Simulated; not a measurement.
Results of a calculation; reference values are marked as such.
Ag, configuration [Kr] 4d9.75 5s1 6s0.25 (fractional occupations, a model configuration). Level of theory: Dirac Kohn-Sham, exchange-only PBE, spin-unpolarised, spherical densities, point nucleus; open shells fill j = l - 1/2 first (a radial shooting solver on a logarithmic mesh with Libxc functionals).

Unscreened Slater integrals over Kohn-Sham orbitals (eV). Large and small components are both included. Empty in this configuration: 5p1/2.

| integral | value |
|---|---|
| F0(6s1/2,6s1/2) | 2.0475 |
| F0(6s1/2,5s1/2) | 2.7140 |
| G0(6s1/2,5s1/2) | 0.11623 |
| F0(6s1/2,4d5/2) | 2.8230 |
| G2(6s1/2,4d5/2) | 0.080247 |
| F0(6s1/2,4d3/2) | 2.8244 |
| G2(6s1/2,4d3/2) | 0.077988 |
| F0(6s1/2,5p1/2) | 2.5955 |
| G1(6s1/2,5p1/2) | 0.44306 |
| F0(5s1/2,5s1/2) | 7.8923 |
| F0(5s1/2,4d5/2) | 9.8605 |
| G2(5s1/2,4d5/2) | 1.6215 |
| F0(5s1/2,4d3/2) | 9.8852 |
| G2(5s1/2,4d3/2) | 1.5571 |
| F0(5s1/2,5p1/2) | 5.9308 |
| G1(5s1/2,5p1/2) | 3.2702 |
| F0(4d5/2,4d5/2) | 17.660 |
| F2(4d5/2,4d5/2) | 8.5633 |
| F4(4d5/2,4d5/2) | 5.5301 |
| F0(4d5/2,4d3/2) | 17.811 |
| F2(4d5/2,4d3/2) | 8.6436 |
| G2(4d5/2,4d3/2) | 8.6391 |
| G4(4d5/2,4d3/2) | 5.5823 |
| F0(4d5/2,5p1/2) | 6.6058 |
| G3(4d5/2,5p1/2) | 0.44480 |
| F0(4d3/2,4d3/2) | 17.965 |
| F2(4d3/2,4d3/2) | 8.7280 |
| F0(4d3/2,5p1/2) | 6.6134 |
| G1(4d3/2,5p1/2) | 0.57513 |
| F0(5p1/2,5p1/2) | 4.9304 |

The calculation behind this took 0.17 s (wall time) on one thread (processor not recorded).
